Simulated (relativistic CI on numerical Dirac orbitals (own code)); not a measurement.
Level scheme of Bk²⁸⁺

Method of calculation: Dirac-Coulomb-Breit CI, KLI orbitals optimised for each configuration, model QED, unscaled Slater integrals (own radial code, finite nucleus).

Configurations in the expansion (outside the closed core [Kr] 4d10 4f14): 5s2 5p6 5d, 5s2 5p6 5f, 5s2 5p5 5d2, 5s2 5p6 6s, 5s2 5p6 5g, 5s 5p6 5d2, 5s2 5p5 5d 5f, 5s2 5p6 6p, 5s2 5p5 5d 5g, 5s 5p6 5d 5f, 5s2 5p6 6d, 5s2 5p5 5d 6s, 5p6 5d3, 5p5 5d4, 5p5 5d3 5f. Double excitations out of closed p, d and f shells are left out; levels of such configurations are missing from the list, as are those of other unlisted configurations, and high levels can miss mixing partners. These lack a partner that the ground configuration has and come out too high: 5s2 5p5 5d 5g, 5s2 5p5 5d 6s.

The lowest level is 5s2 5p6 5d 2D_3/2, with 100 % of that term; Hund's rules for 5s2 5p6 5d give 2D with J = 3/2, in agreement.

```tsv
No.	Configuration	Term	J	E (cm⁻¹)	%	Next component (%)	jj configuration (%)
1	5s2 5p6 5d	2D	3/2	0	100		5d3/2 (100)
2	5s2 5p6 5d	2D	5/2	130701	100		5d5/2 (100)
3	5p5 5d2(3F)	4D°	3/2	917093	43	24 4F°	5p3/2^3 5d3/2^2 (98)
4	5p5 5d2(3F)	4D°	1/2	920446	85	13 2P°	5p3/2^3 5d3/2^2 (90)
5	5p5 5d2(3F)	4F°	5/2	936351	36	23 2D°	5p3/2^3 5d3/2^2 (95)
6	5p5 5d2(3F)	2G°	7/2	945931	32	31 4G°	5p3/2^3 5d3/2^2 (99)
7	5p5 5d2(1S)	2P°	3/2	986001	28	26 4P°	5p3/2^3 5d3/2^2 (94)
8	5p5 5d2(3F)	4D°	5/2	1032697	47	25 4P°	5p3/2^3 5d3/2 5d5/2 (98)
9	5p5 5d2(3F)	4G°	9/2	1049976	70	17 2G°	5p3/2^3 5d3/2 5d5/2 (99)
10	5p5 5d2(3P)	4D°	7/2	1052437	40	38 4F°	5p3/2^3 5d3/2 5d5/2 (95)
11	5p5 5d2(3F)	4D°	3/2	1064217	42	36 2D°	5p3/2^3 5d3/2 5d5/2 (94)
12	5p5 5d2(3P)	4P°	5/2	1066170	37	37 2F°	5p3/2^3 5d3/2 5d5/2 (97)
13	5p5 5d2(1G)	2H°	11/2	1072544	63	37 4G°	5p3/2^3 5d3/2 5d5/2 (96)
14	5p5 5d2(3F)	2G°	7/2	1078581	45	31 2F°	5p3/2^3 5d3/2 5d5/2 (99)
15	5p5 5d2(3P)	4P°	1/2	1089113	32	31 2S°	5p3/2^3 5d3/2 5d5/2 (99)
16	5p5 5d2(1G)	2F°	7/2	1101986	34	30 4D°	5p3/2^3 5d3/2 5d5/2 (97)
17	5p5 5d2(3P)	4D°	5/2	1105568	43	41 2D°	5p3/2^3 5d3/2 5d5/2 (98)
18	5p5 5d2(3P)	4S°	3/2	1111935	32	31 2D°	5p3/2^3 5d3/2 5d5/2 (97)
19	5p5 5d2(1G)	2G°	9/2	1117080	60	20 4F°	5p3/2^3 5d3/2 5d5/2 (97)
20	5p5 5d2(1G)	2F°	5/2	1157001	64	22 5s2 5p6 5f 2F°	5p3/2^3 5d3/2 5d5/2 (70)
21	5p5 5d2(3F)	4G°	11/2	1181542	63	37 2H°	5p3/2^3 5d5/2^2 (96)
22	5p5 5d2(3P)	2D°	3/2	1186402	40	29 4F°	5p3/2^3 5d3/2 5d5/2 (92)
23	5p5 5d2(1D)	2D°	5/2	1195222	53	19 2F°	5p3/2^3 5d5/2^2 (99)
24	5p5 5d2(1D)	2F°	7/2	1200626	46	36 4D°	5p3/2^3 5d5/2^2 (89)
25	5p5 5d2(1G)	2G°	9/2	1208518	46	43 4F°	5p3/2^3 5d5/2^2 (96)
26	5p5 5d2(1D)	2P°	1/2	1217294	72	13 4P°	5p3/2^3 5d5/2^2 (53)
27	5p5 5d2(3P)	2P°	1/2	1238824	58	25 2S°	5p3/2^3 5d3/2 5d5/2 (48)
28	5p5 5d2(3F)	2F°	7/2	1263861	41	27 4D°	5p3/2^3 5d5/2^2 (84)
29	5p5 5d2(1S)	2P°	3/2	1281512	60	22 2D°	5p3/2^3 5d5/2^2 (99)
30	5p5 5d2(3P)	2P°	3/2	1340350	49	15 2D°	5p3/2^3 5d5/2^2 (91)
31	5p5 5d2(3F)	2D°	5/2	1347298	51	15 4D°	5p3/2^3 5d5/2^2 (76)
32	5s2 5p6 5f	2F°	5/2	1388199	71	17 5s2 5p5 5d2 2F°	5f5/2 (71)
33	5s2 5p6 5f	2F°	7/2	1398210	75	13 5s2 5p5 5d2 2G°	5f7/2 (75)
34	5s2 5p6 6s	2S	1/2	1491474	100		6s (100)
35	5p5 5d2(3F)	4G°	5/2	1707819	46	42 2F°	5p1/2 5p3/2^4 5d3/2^2 (95)
36	5s2 5p6 6p	2P°	1/2	1774155	83	9 5s2 5p5 5d2 2P°	6p1/2 (83)
37	5p5 5d2(3P)	2P°	1/2	1804617	45	29 4D°	5p1/2 5p3/2^4 5d3/2^2 (79)
38	5p5 5d2(3F)	4G°	7/2	1811686	48	23 2G°	5p1/2 5p3/2^4 5d3/2 5d5/2 (99)
39	5s2 5p5 5d2	2D°	5/2	1817647	28	20 4F°	5p1/2 5p3/2^4 5d3/2 5d5/2 (99)
40	5p5 5d2(3F)	2D°	3/2	1821922	42	27 4D°	5p1/2 5p3/2^4 5d3/2 5d5/2 (70)
41	5p5 5d2(3P)	4P°	1/2	1830574	46	27 2S°	5p1/2 5p3/2^4 5d3/2 5d5/2 (99)
42	5p5 5d2(1D)	2D°	3/2	1836719	47	20 4D°	5p1/2 5p3/2^4 5d3/2^2 (68)
43	5p5 5d2(1G)	2H°	9/2	1841285	49	34 2G°	5p1/2 5p3/2^4 5d3/2 5d5/2 (98)
44	5p5 5d2(3F)	2D°	5/2	1929663	46	20 4D°	5p1/2 5p3/2^4 5d3/2 5d5/2 (96)
45	5p5 5d2(3F)	2F°	7/2	1931435	45	38 4D°	5p1/2 5p3/2^4 5d3/2 5d5/2 (61)
```

Energies count from the lowest computed level; ° marks odd parity. Percentages are summed over parent terms; the parents shown are those of the largest component, closed shells are left out there. Filled j subshells are mostly left out of the jj labels.

The mean weight of the leading LS term, summed over parents, in these 45 levels is 53 %, and that of the leading jj configuration (from the same eigenvectors) 89 %, so jj coupling describes them better and the LS labels are nominal.

At this charge energies of transitions that change n are usually good to better than 1 %, and those within a shell (Δn = 0) to a few per cent.

LS names give the leading component of a level, which can be under half, so a name can repeat, a term be missing and a line seem to break the LS rules.

Timing: the run behind this took 2 s of wall time on one thread of Arm Neoverse V2. The host was shared, so the time is rough.
